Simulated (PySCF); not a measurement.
**The 4-electron isoelectronic series, non-relativistic**

All values are computed (PySCF 2.14, energy differences of UHF-based or UKS calculations, no spin-orbit coupling). Each ion has its own even-tempered basis scaled to its charge (17s8p5d5f4g for the first); frozen: nothing. Ionisation energies in eV, correlation energies of the ion in mhartree.

```
  ion  configuration      UHF      LDA      PBE     PBE0   r2SCAN  MP2 (all electrons)  E_corr MP2  NIST (with spin-orbit, Breit and QED)
Hg⁷⁶⁺  [He] 2s2 (1S)  20588.0  20579.9  20595.7  20594.1  20584.5              20601.6      -554.4                        23170 ± 110 (t)
Pb⁷⁸⁺  [He] 2s2 (1S)  21660.2  21651.9  21668.0  21666.4  21656.6              21674.2      -566.4                        24550 ± 120 (t)
Po⁸⁰⁺  [He] 2s2 (1S)  22759.6  22751.0  22767.6  22766.0  22755.9              22773.9      -578.4                        25990 ± 150 (t)
Rn⁸²⁺  [He] 2s2 (1S)  23886.3  23877.3  23894.4  23892.8  23882.4              23900.9      -590.3                        27490 ± 170 (t)
Th⁸⁶⁺  [He] 2s2 (1S)  26221.2  26211.7  26229.7  26227.9  26217.0              26236.5      -614.3                        30680 ± 240 (t)
 U⁸⁸⁺  [He] 2s2 (1S)  27429.5  27419.6  27438.1  27436.3  27425.2              27445.1      -626.3                        32400 ± 300 (t)
Pu⁹⁰⁺  [He] 2s2 (1S)  28665.0  28654.8  28673.8  28671.9  28660.6              28680.9      -638.3                        34100 ± 300 (t)
Cm⁹²⁺  [He] 2s2 (1S)  29927.7  29917.2  29936.7  29934.8  29923.1              29943.9      -650.2                        36000 ± 400 (t)
Cf⁹⁴⁺  [He] 2s2 (1S)  31217.6  31206.8  31226.7  31224.8  31212.9              31234.2      -662.2                        37900 ± 400 (t)
```

Q: Interpolate the row of Ra⁸⁴⁺.

A: configuration [He] 2s2 (1S); UHF 25040.1; LDA 25030.9; PBE 25048.5; PBE0 25046.7; r2SCAN 25036.1; MP2 (all electrons) 25055.1; E_corr MP2 -602.3; NIST (with spin-orbit, Breit and QED) 29050 ± 200 (t).

Each ion has its own basis, so a series isn't perfectly smooth.

NIST values marked (s) are semi-empirical, (t) theoretical. Open shells are high-spin determinants of the terms that Hund's rules give.

MP2 underrates the 2s², 2p² near-degeneracy of four-electron ions.

All relativistic terms are absent from the calculated values; where these lie close to NIST, scalar and spin-orbit shifts of opposite sign can cancel.
